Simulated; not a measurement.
`[BH2][GaH][OH]` + `OC(F)Cl` → `BOC(F)Cl` + `[OH][GaH2]` at 600 K and 1 bar (cleavage of the B–Ga bond).

Computed with an electronic-structure code on PBE0-D4/def2-TZVP structures; ΔE is electronic, products minus reactants. CBS: MP2 limit from def2 TZ/QZ plus the TZ coupled-cluster correction, frozen cores. For Ga outer-core shells are correlated without core-valence functions, which leaves a few kJ/mol of doubt a bond. Scalar relativity is left out up to krypton. Each species was taken in one conformer, which may not be the lowest.

| species | CCSD(T)/CBS energy (Eh) | H − E (kJ/mol) | S (J/(mol·K)) |
| --- | --- | --- | --- |
| `[BH2][GaH][OH]` | -2026.29567 | 152.0 | 376.0 |
| `OC(F)Cl` | -673.99326 | 131.3 | 340.0 |
| `BOC(F)Cl` | -699.41246 | 173.1 | 388.8 |
| `[OH][GaH2]` | -2000.92981 | 103.5 | 310.5 |

H − E and S are ideal-gas, rigid-rotor, harmonic terms from PBE0-D4/def2-TZVP, for one conformer and one mirror image of each species. 1 Eh = 2625.50 kJ/mol, R = 8.31446 J/(mol·K).

By hand: ΔE, ΔH, ΔS and ΔG.

ΔE = (-699.41246) + (-2000.92981) − (-2026.29567) − (-673.99326) = -0.05334 Eh = -140.0 kJ/mol. Δ(H − E) = 173.1 + 103.5 − 152.0 − 131.3 = -6.7, so ΔH = -146.7 kJ/mol. ΔS = 388.8 + 310.5 − 376.0 − 340.0 = -16.7 J/(mol·K). ΔG = -146.7 − 600 × (-16.7)/1000 = -136.7 kJ/mol.

By hand: the equilibrium constant, and the temperature at which ΔG would vanish if ΔH and ΔS stayed fixed.

log₁₀ K = −ΔG/(RT ln 10) = 11.9. ΔG = 0 at ΔH/ΔS = 8784 K, far beyond where these terms or the molecules hold.

ΔH outweighs TΔS. A doubt of 5 kJ/mol in ΔE shifts log₁₀ K by 0.4 here. Other conformers and mirror images would add mixing entropy, several J/(mol·K) or more a flexible species. These are equilibria of isolated gas molecules and say nothing of rates. Largest T1 diagnostic: 0.015 (customary marks: 0.02 for closed shells, 0.045 for open ones).

Wall times of runs on species here (5 to 8 atoms): PBE0-D4/def2-TZVP relaxation (4 runs), 13 to 54 s each; PBE0-D4/def2-TZVP vibrational analysis (4 runs), 47 s to 2.7 min each. They ran on 2 threads of Arm Neoverse V1 or Arm Neoverse V2 (where recorded). Some hosts were shared, so the times are rough. The program was a development build.
